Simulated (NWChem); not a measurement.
```csv
,SMILES,formula,geometry optimised at
A,C1OCC1(F)F,C3H4F2O,B3LYP/6-31G* (spherical d)
B,O[C@H]1CC1(F)F,C3H4F2O,B3LYP/6-31G* (spherical d)
C,c1oc(cc1)O,C4H4O2,PBE0/def2-SVP
D,C=C1OCC1=O,C4H4O2,PBE0/def2-SVP
```

Rank by dipole moment, lowest first, as NWChem gives it at PBE/def2-SVP. Flexible species stand in one conformer each, which need not be the lowest.

A (0.13 D), B (0.66 D), D (1.14 D), C (1.79 D)
